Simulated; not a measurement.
Reactions of C2H9GaO2Si (`C[O][Ga]([OH])[CH2][SiH3]`).

Computed with an electronic-structure code on PBE0-D4/def2-TZVP structures; ΔE is electronic, products minus reactants. CBS: MP2 limit from def2 TZ/QZ plus the TZ coupled-cluster correction, frozen cores. This one scheme is used for every species, atoms too. No spin–orbit coupling; open shells (•) take unrestricted orbitals. Spin–orbit coupling would lower the free atoms: a little for C, O, Si; clearly for Ga. Elements past krypton have def2 core potentials. For Ga, Sn outer-core shells are correlated without core-valence functions, so the limit isn't a true one: a few kJ/mol of doubt a bond, and 10 to 20 or more in all where bonds break to atoms. Scalar relativity is left out up to krypton. One conformer a species, not always the lowest.

(1) Order these by ΔE at CCSD(T)/CBS, lowest first. (Estimate.)
A. `C[O][Ga]([OH])[CH2][SiH3]` + `[OH][SnH3]` → `[SiH3]C[O][SnH3]` + `C[O][GaH][OH]`
B. `C[O][Ga]([OH])[CH2][SiH3]` + CH₃OH → `C[O][Ga]([OH])[O]C` + `C[SiH3]`
C. `C[O][Ga]([OH])[CH2][SiH3]` → 2 C• + Ga• + 9 H• + 2 O• + Si•
D. `C[O][Ga]([OH])[CH2][SiH3]` + H₂S → `C[O][Ga]([OH])[SH]` + `C[SiH3]`
E. `C[O][Ga]([OH])[CH2][SiH3]` + HCl → `C[O][Ga]([OH])[Cl]` + `C[SiH3]`
F. `C[O][Ga]([OH])[CH2][SiH3]` → `[OH][GaH][CH2][SiH3]` + `C=O`
G. `C[O][Ga]([OH])[CH2][SiH3]` + H₂ → `C[O][GaH][OH]` + `C[SiH3]`
H. `C[O][Ga]([OH])[CH2][SiH3]` + H–F → `[OH][Ga]([F])[CH2][SiH3]` + CH₃OH

Largest T1 diagnostic: 0.015, for `C=O`.

Answers

(1) E (-102.2 kJ/mol), D (-78.8 kJ/mol), B (-38.1 kJ/mol), H (-25.6 kJ/mol), G (-11.7 kJ/mol), A (+120.0 kJ/mol), F (+169.3 kJ/mol), C (+5304.3 kJ/mol).

Wall times of runs on species here (2 to 15 atoms): PBE0-D4/def2-TZVP relaxation (16 runs), 0.15 s to 1.8 min each on 2 to 4 threads, plus one NVIDIA H100 GPU for 5 of the runs; PBE0-D4/def2-TZVP vibrational analysis (10 runs), 0.15 s to 2.4 min each on 2 to 4 threads, plus one NVIDIA H100 GPU for 2 of the runs. They ran on various AMD EPYC and Arm Neoverse processors (where recorded). Some hosts and some GPUs were shared with other jobs. The program was a development build.
